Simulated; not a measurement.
`C[N]([GeH3])C(C)(C)C`, relaxed with RKS PBE-D4/def2-SVP from a rough embedded geometry. The force threshold is 0.03 eV/Å; the program also tests the step.

The species carries charge 0 and has multiplicity 1.

Start:

```xyz
22

C    -0.710   -0.701    1.834
N    -0.059   -0.874    0.450
Ge    1.767   -1.338    0.693
C    -0.270    0.315   -0.441
C    -1.811    0.436   -0.717
C     0.343   -0.050   -1.881
C     0.292    1.630    0.033
H    -0.482   -1.616    2.403
H    -1.788   -0.582    1.679
H    -0.264    0.156    2.329
H     1.843   -2.501    1.673
H     2.537   -0.105    1.364
H     2.449   -1.793   -0.655
H    -2.019    1.150   -1.604
H    -2.333    0.883    0.164
H    -2.272   -0.497   -0.987
H     0.034    0.697   -2.648
H     0.027   -1.059   -2.230
H     1.426   -0.003   -1.836
H     0.105    2.405   -0.780
H     1.392    1.523    0.154
H    -0.206    1.921    1.003
```

| step | energy (eV) | largest force (eV/Å) | largest move (Å) |
| --- | --- | --- | --- |
| 1 | -63407.4663 | 3.010 | 0.000 |
| 2 | -63407.8311 | 1.075 | 0.155 |
| 3 | -63407.9155 | 0.272 | 0.077 |
| 4 (rejected) | -63407.9110 | 0.263 | 0.197 |
| 5 | -63407.9330 | 0.089 | 0.095 |
| 6 | -63407.9378 | 0.145 | 0.097 |
| 7 | -63407.9408 | 0.121 | 0.123 |
| 8 | -63407.9442 | 0.090 | 0.079 |
| 9 | -63407.9476 | 0.156 | 0.159 |
| 10 | -63407.9501 | 0.115 | 0.060 |
| 11 (rejected) | -63407.9472 | 0.136 | 0.054 |
| 12 | -63407.9523 | 0.034 | 0.025 |
| 13 | -63407.9531 | 0.005 | 0.047 |
| 14 | -63407.9535 | 0.024 | 0.085 |

End:

```xyz
22

C    -0.693   -0.661    1.782
N     0.038   -0.714    0.525
Ge    1.752   -1.449    0.602
C    -0.267    0.353   -0.461
C    -1.784    0.385   -0.739
C     0.450    0.032   -1.784
C     0.197    1.741    0.038
H    -0.357   -1.480    2.447
H    -1.784   -0.808    1.627
H    -0.570    0.293    2.354
H     1.738   -2.345    1.868
H     2.901   -0.391    0.734
H     2.040   -2.315   -0.655
H    -2.008    1.093   -1.562
H    -2.366    0.716    0.144
H    -2.143   -0.622   -1.035
H     0.194    0.788   -2.552
H     0.155   -0.967   -2.161
H     1.555    0.050   -1.671
H    -0.047    2.535   -0.697
H     1.294    1.755    0.203
H    -0.295    2.013    0.994
```

Run time 81 s (5 threads of an AMD EPYC 7R13 on a shared host and a share of an NVIDIA H100 80 GB); peak host memory 0.85 GiB.
